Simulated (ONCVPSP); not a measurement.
**Pseudopotential generation for Cl (Z = 17): ONCV, PBEsol, scalar-relativistic.**

ONCVPSP 4.0.1 was run on this input:

```
# ATOM AND REFERENCE CONFIGURATION
# atsym  z   nc   nv     iexc    psfile
  Cl 17.00    3    2  -116133      upf
#
#   n    l    f
    1    0    2.00
    2    0    2.00
    2    1    6.00
    3    0    2.00
    3    1    5.00
#
# PSEUDOPOTENTIAL AND OPTIMIZATION
# lmax
    2
#
#   l,   rc,      ep,       ncon, nbas, qcut
    0    0.40    0.00    3    8   14.40
    1    1.10    0.00    5    9    9.00
    2    1.00    0.43    3    6    8.10
#
# LOCAL POTENTIAL
# lloc, lpopt,  rc(5),   dvloc0
    4    3    0.35    0.00
#
# VANDERBILT-KLEINMAN-BYLANDER PROJECTORs
# l, nproj, debl
    0    3    1.60
    1    2    3.60
    2    2    3.40
#
# MODEL CORE CHARGE
# icmod, fcfact, rcfact
    1    0.55    0.00
#
# LOG DERIVATIVE ANALYSIS
# epsh1, epsh2, depsh
   -2.00    5.00    0.02
#
# OUTPUT GRID
# rlmax, drl
    6.00    0.01
#
# TEST CONFIGURATIONS
# ncnf
    4
# nvcnf
#   n    l    f
    2
    3    0    2.00
    3    1    4.00
#
    2
    3    0    2.00
    3    1    3.00
#
    2
    3    0    2.00
    3    1    2.00
#
    2
    3    0    1.00
    3    1    5.00
#
```

Command:

```bash
oncvpsp.x < Cl.dat > Cl.out
```

The program printed (shortened: citation, most of the input echo, consistency checks and plot data are left out):

```
[... start of the log left out ...]
         0.00010     0.00272      130.50

Calculating optimized projector #   2

 for l=   2

    Fraction of norm inside rc  0.099771
    Optimizing pswf for qcut=   8.09 a_B^-1,  ecut=  32.72 Ha
    Residual kinetic energy error=  1.38D-02 Ha

    Energy error per electron        Cutoff
         Ha          eV             Ha
         0.01000     0.27211       34.36
         0.00100     0.02721       51.59
         0.00010     0.00272      126.06
         0.00001     0.00027      257.82

Construct Vanderbilt / Kleinmman-Bylander projectors

B matrix Hermiticity error, ll=   0
   1   2    7.7539E-05
   1   3   -1.4149E-04
   2   3    4.2989E-05

  Orthonormal projector coefficients -2.7051E+03 -1.5111E+03  3.3398E+01

B matrix Hermiticity error, ll=   1
   1   2   -1.9577E-04

  Orthonormal projector coefficients -3.0874E+01  6.7369E+00

B matrix Hermiticity error, ll=   2
   1   2   -1.2309E-04

  Orthonormal projector coefficients -2.9767E+01 -1.1326E+01
oncvpsp: lschvkbb ERROR   1   0 100
```

The run stopped because the bound-state solver with the separable projectors failed.

The run took about 2.5 s on one core of a shared server CPU.
